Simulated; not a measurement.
C$_{4}$H$_{9}$S (SMILES [CH2]CSCC), doublet, at a GFN2-xTB geometry; MP2/6-31G*.

The input:
Input:
```yaml
crystal:
  periodic: [false, false, false]
  atoms:
    - {symbol: C, position_ang: [1.33319984, 1.45984906, -0.33941614]}
    - {symbol: C, position_ang: [1.64741663, 0.15149928, 0.12979017]}
    - {symbol: S, position_ang: [0.19807976, -1.07248433, -0.25159263]}
    - {symbol: C, position_ang: [-1.14305633, -0.31657407, 0.72122348]}
    - {symbol: C, position_ang: [-1.95753151, 0.67441816, -0.08770873]}
    - {symbol: H, position_ang: [1.37883662, 1.68278470, -1.38891631]}
    - {symbol: H, position_ang: [0.87474046, 2.18380644, 0.30877166]}
    - {symbol: H, position_ang: [1.78229751, 0.06690449, 1.20475029]}
    - {symbol: H, position_ang: [2.44712639, -0.34366062, -0.41579421]}
    - {symbol: H, position_ang: [-0.69109969, 0.14930751, 1.59684319]}
    - {symbol: H, position_ang: [-1.76232378, -1.15340216, 1.04526651]}
    - {symbol: H, position_ang: [-1.32393176, 1.48387218, -0.44497165]}
    - {symbol: H, position_ang: [-2.75345471, 1.09373881, 0.52533087]}
    - {symbol: H, position_ang: [-2.40163878, 0.18124314, -0.94913074]}
basis:
  gaussian:
    orbitals: 6-31G*
magnetization: {spin_polarized: true, initial_magnetization: 1}
correlation: {method: mp2}
```

Q: Predict the main parts of the log of this run.

A: 
```
Functional definition: HF
1032 factors; integrals over basis functions are off by at most 7.5e-4 eV
mean field evaluation 1: about -15076.7977 eV, gradient 1.9e1 eV
mean field evaluation 2: about -15076.8946 eV, gradient 1.9e1 eV
mean field evaluation 4: about -15079.5227 eV, gradient 2.6e0 eV
mean field evaluation 8: about -15079.6146 eV, gradient 1.9e-1 eV
mean field evaluation 16: about -15071.5747 eV, gradient 2.6e1 eV
mean field -15079.61557005 eV, -554.1656508688 hartree, gradient 3.0e-6 eV, S^2 0.779397; 1 other end points of the search recorded, 0 dependent functions left out
9 core orbitals not correlated
reference -15079.61557005 eV, -554.1656508688 hartree; 16, 15 occupied and 72, 73 virtual orbitals, 1032 factors
second order -16.99818708 eV of doubles, -0.00000000 eV of singles
Total energy: -15096.61375713 eV, -554.7903227221 hartree
```
